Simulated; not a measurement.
Two isomers of C2H9GeN: A = `CC[NH][GeH3]`, B = `CN[CH2][GeH3]`.

Program: an electronic-structure code. Geometries: PBE0-D4/def2-TZVP. ΔE: electronic, gas phase. CBS: MP2 limit from def2 TZ/QZ plus the TZ coupled-cluster correction, frozen cores. DFT in def2-TZVPP. For Ge outer-core shells are correlated without core-valence functions, which leaves a few kJ/mol of doubt a bond. Scalar relativity is left out up to krypton. Each species was taken in one conformer, which may not be the lowest.

Task: Which is lower in electronic energy at CCSD(T)/CBS, and by how much? (Best estimate.)

Result: Computed: A, by 54.6 kJ/mol.

Task: Give E(B) − E(A) in kJ/mol with B2PLYP, PBE-D4, CCSD(T)/def2-TZVPP, HF/def2-TZVPP, PBE0-D4, CCSD/def2-TZVPP, ωB97M-V. (Best estimate.)

Result: The calculation gave: B2PLYP 55.0, PBE-D4 47.9, CCSD(T)/def2-TZVPP 54.9, HF/def2-TZVPP 60.8, PBE0-D4 50.4, CCSD/def2-TZVPP 55.3, ωB97M-V 53.1. None reverses the order clearly.

Largest T1 diagnostic: 0.010.

In def2-TZVPP, CCSD(T) changes the Hartree–Fock value by −5.9 kJ/mol (the triples alone add −0.4 kJ/mol) and MP2 changes it by −3.4 kJ/mol.

Wall times of runs on species here: CCSD(T)/def2-TZVPP single point (2 runs), 6 s to 5.4 min each. They ran on 2 to 4 threads of AMD EPYC 7R13 or Arm Neoverse V1, plus one NVIDIA H100 GPU for one of the runs. Shared hosts and GPUs; development build.
